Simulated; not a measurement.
Input (RI-MP2/aug-cc-pVQZ): A basis named .json is the Basis Set Exchange file of that set.

Input:
```yaml
crystal:
  periodic: [false, false, false]
  atoms:
    - {symbol: B, position_ang: [-0.21756151, -0.02968215, -0.05443514]}
    - {symbol: H, position_ang: [0.43587359, -0.51872381, 0.89116301]}
    - {symbol: H, position_ang: [0.65193396, 0.66713454, -0.61898733]}
basis:
  gaussian:
    orbitals: aug-cc-pVQZ
    fitting: {mean_field: def2-universal-jkfit, correlation: aug-cc-pVQZ-RIFIT.json}
total_charge: -1
magnetization: {spin_polarized: false}
correlation: {method: mp2, electrons: outside_noble_gas}
```

Output:

```
WARN dft: RAYON_NUM_THREADS=1 ignored (pool sized by the plan → 1); use --threads N
Functional definition: HF
integrals: 0.05 GiB planned
111 factors; integrals over basis functions are off by at most 5.3e0 eV
328 factors; integrals over basis functions are off by at most 4.7e-1 eV
mean field: 0.23 GiB planned
mean field evaluation 1: about -698.7003 eV, gradient 1.3e1 eV
mean field evaluation 2: about -699.7288 eV, gradient 5.5e0 eV
mean field evaluation 4: about -699.9192 eV, gradient 5.1e-1 eV
mean field evaluation 8: about -696.1908 eV, gradient 7.2e0 eV
mean field evaluation 16: about -699.9217 eV, gradient 9.9e-1 eV
mean field -699.93000098 eV, -25.7219531066 hartree, gradient 5.9e-6 eV, S^2 0.000000; 2 other end points of the search recorded, 0 dependent functions left out; unrestricted orbitals would lower it
1 core orbitals not correlated
reference -699.93000098 eV, -25.7219531066 hartree; 3, 3 occupied and 168, 168 virtual orbitals, 328 factors
second order -3.51774293 eV of doubles, -0.00000000 eV of singles
Total energy: -703.44774391 eV, -25.8512277747 hartree
```
